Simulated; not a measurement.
Results of a calculation; reference values are marked as such.
Sn, 50 electrons, occupied as [Kr] 4d10 5s2 5p1 4f1 (not the ground configuration). Code: a radial shooting solver on a logarithmic mesh with Libxc functionals. Model: Dirac Kohn-Sham, PBE, spin-unpolarised, spherical densities, finite nucleus; open shells are shared between the two j in proportion to 2j + 1; Fermi nuclear charge, rms radius 4.6519 fm.

Unscreened Slater integrals over Kohn-Sham orbitals (hartree). Large and small components are both included. Empty in this configuration: 6s1/2.

integral              value
F0(4f7/2,4f7/2)    0.052738
F2(4f7/2,4f7/2)    0.030719
F4(4f7/2,4f7/2)    0.020963
F6(4f7/2,4f7/2)    0.015691
F0(4f7/2,4f5/2)    0.052739
F2(4f7/2,4f5/2)    0.030719
F4(4f7/2,4f5/2)    0.020963
G2(4f7/2,4f5/2)    0.030718
G4(4f7/2,4f5/2)    0.020963
G6(4f7/2,4f5/2)    0.015691
F0(4f7/2,5p3/2)    0.064516
F2(4f7/2,5p3/2)   0.0039594
G2(4f7/2,5p3/2)  0.00037230
G4(4f7/2,5p3/2)  0.00023788
F0(4f7/2,5p1/2)    0.064520
G4(4f7/2,5p1/2)  0.00020484
F0(4f7/2,6s1/2)    0.063928
G3(4f7/2,6s1/2)   0.0050307
F0(4f5/2,4f5/2)    0.052739
F2(4f5/2,4f5/2)    0.030719
F4(4f5/2,4f5/2)    0.020963
F0(4f5/2,5p3/2)    0.064516
F2(4f5/2,5p3/2)   0.0039595
G2(4f5/2,5p3/2)  0.00037236
G4(4f5/2,5p3/2)  0.00023791
F0(4f5/2,5p1/2)    0.064520
G2(4f5/2,5p1/2)  0.00032081
F0(4f5/2,6s1/2)    0.063928
G3(4f5/2,6s1/2)   0.0050308
F0(5p3/2,5p3/2)     0.30682
F2(5p3/2,5p3/2)     0.16339
F0(5p3/2,5p1/2)     0.31252
G2(5p3/2,5p1/2)     0.16585
F0(5p3/2,6s1/2)     0.17323
G1(5p3/2,6s1/2)    0.019515
F0(5p1/2,5p1/2)     0.31863
F0(5p1/2,6s1/2)     0.17411
G1(5p1/2,6s1/2)    0.017438
F0(6s1/2,6s1/2)     0.13952

Timing: the run behind this took 0.27 s on one thread (processor not recorded).
